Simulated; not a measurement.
System: N2O (charge -1, doublet). 
Geometry from a B3LYP-D3(BJ)/def2-TZVP optimisation:
```xyz
3

N     -0.0270     0.1527    -1.1784
N      0.0610    -0.3325    -0.0951
O     -0.0297     0.1572     1.1143
```
Charge -1, spin multiplicity 2.

Total electronic energies in hartree. Valence correlation only, unless marked. Open shells are spin-unrestricted. No spin-orbit coupling. Non-relativistic. Basis-set limits of correlation are two-point, X^-3; Hartree-Fock from the larger set. The bracket is a focal-point correction in the basis named.

 The program attaches cautions to coupled-cluster runs of this state: large orbital response.

| level | program | energy (Eh) |
|---|---|---|
| revPBE-D3(BJ)/def2-TZVPD | unnamed code + dftd3 | -184.70786 |
| HSE06-D4/def2-TZVPD | unnamed code + dftd4 | -184.52905 |
| CAM-B3LYP-D4/def2-TZVPD | unnamed code + dftd4 | -184.67396 |
| LC-wPBE-D4/def2-TZVPD | unnamed code + dftd4 | -184.61758 |
| B2GP-PLYP/def2-TZVPD | unnamed code | -184.57669 |
| RI-MP2/CBS(aug-cc-pVTZ,aug-cc-pVQZ) | unnamed code | -184.4480 |
| SCS-MP2/STO-3G | unnamed code | -181.17562 |
| CCSD(T) with core electrons/cc-pwCVTZ | unnamed code | -184.54021 |
| RI-MP2/CBS(aug-cc-pVTZ,aug-cc-pVQZ)+[CCSD(T)-MP2]/aug-cc-pVTZ | unnamed code | -184.4897 |

Totals of different functionals don't rank their quality; only differences between species are comparable.
